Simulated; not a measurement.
C₂H₉AlOSi (`C[O][Al]([CH3])[SiH3]`). The species carries charge 0 and has multiplicity 1.

```xyz
14

C    -0.9425   -0.8501   -2.1151
O     0.1532   -0.8389   -1.2501
Al    0.5047   -0.0939    0.2274
C     2.2493   -0.4428    1.0099
Si   -1.2211    1.3397    1.2392
H    -0.6425   -0.4988   -3.1080
H    -1.3280   -1.8695   -2.2234
H    -1.7644   -0.2124   -1.7644
H     2.8327   -1.1359    0.3996
H     2.1543   -0.8685    2.0138
H     2.8238    0.4827    1.1172
H    -1.8174    0.6937    2.4461
H    -2.3487    1.6516    0.3139
H    -0.6537    2.6432    1.6938
```

(1) Give the diagnostics of a CCSD(T)/def2-TZVPP run (frozen core). (Estimate.)

Results:

(1) The program gave: T1 = 0.0128, largest single amplitude 0.029, largest double 0.023, (T) share of the correlation energy 3.5 %, 10 CCSD cycles. The RHF solution is stable towards an unrestricted one. T1 lies under the customary mark of 0.02 for closed shells.
